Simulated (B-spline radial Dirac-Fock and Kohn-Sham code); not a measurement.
**Scattering functions of Te³⁶⁺**

System: Te³⁶⁺, configuration 1s2 2s2 2p6 3s2 3p4.

The run's input, task.json:

```json
{"items": [{
  "Z": 52,
  "q": 36,
  "cfg": [[1, 0, 2], [2, 0, 2], [2, 1, 6], [3, 0, 2], [3, 1, 4]],
  "A": 130,
  "rrms": 4.7423,
  "do": ["scatter"],
  "s": [0.0, 0.05, 0.06, 0.07, 0.09, 0.12, 0.15, 0.19, 0.24, 0.3, 0.38, 0.49, 0.62, 0.78, 0.99, 1.25, 1.58, 2.01, 2.54, 3.22, 4.08, 5.17, 6.55],
  "pz": [0, 0.1, 0.14, 0.21, 0.29, 0.42, 0.6, 0.87, 1.2, 1.8, 2.6, 3.7, 5.2, 7.5, 11.0, 15.0, 22.0, 32.0, 45.0, 65.0, 93.0],
  "hv_scatter": [10000, 20000, 30000, 50000, 100000, 200000, 500000, 1000000]
}]}
```

Command: `python xray_run.py task.json out`

The computed values come from a radial B-spline solver: configuration-average Dirac-Fock orbitals. f₀ is the Fourier transform of the spherical electron density, S the Waller-Hartree incoherent function, and s = sin θ/λ. The electron scattering factor follows from the Mott-Bethe formula f_e = 0.023934 Å⁻¹·(Z − f₀)/s².

| s (Å⁻¹) | f₀ | S | f_e (Å) |
| --- | --- | --- | --- |
| 0 | 16.000 | 0.000 | – |
| 0.05 | 15.988 | 0.015 | 344.768 |
| 0.06 | 15.982 | 0.021 | 239.458 |
| 0.07 | 15.976 | 0.029 | 175.960 |
| 0.09 | 15.960 | 0.048 | 106.492 |
| 0.12 | 15.929 | 0.084 | 59.953 |
| 0.15 | 15.889 | 0.131 | 38.412 |
| 0.19 | 15.823 | 0.209 | 23.985 |
| 0.24 | 15.719 | 0.331 | 15.076 |
| 0.3 | 15.565 | 0.511 | 9.689 |
| 0.38 | 15.311 | 0.801 | 6.081 |
| 0.49 | 14.883 | 1.282 | 3.700 |
| 0.62 | 14.277 | 1.941 | 2.349 |
| 0.78 | 13.422 | 2.828 | 1.518 |
| 0.99 | 12.204 | 4.013 | 0.972 |
| 1.25 | 10.700 | 5.367 | 0.633 |
| 1.58 | 9.018 | 6.787 | 0.412 |
| 2.01 | 7.388 | 8.188 | 0.264 |
| 2.54 | 6.103 | 9.492 | 0.170 |
| 3.22 | 4.990 | 10.817 | 0.109 |
| 4.08 | 3.798 | 12.126 | 0.069 |
| 5.17 | 2.592 | 13.269 | 0.044 |
| 6.55 | 1.718 | 14.118 | 0.028 |

f₀ starts at the number of electrons, 16, and has fallen to half at s ≈ 1.85 Å⁻¹. The sum of ⟨r²⟩ over the electrons is 0.6724 bohr². For an ion f_e diverges as s goes to zero, because of the net charge.
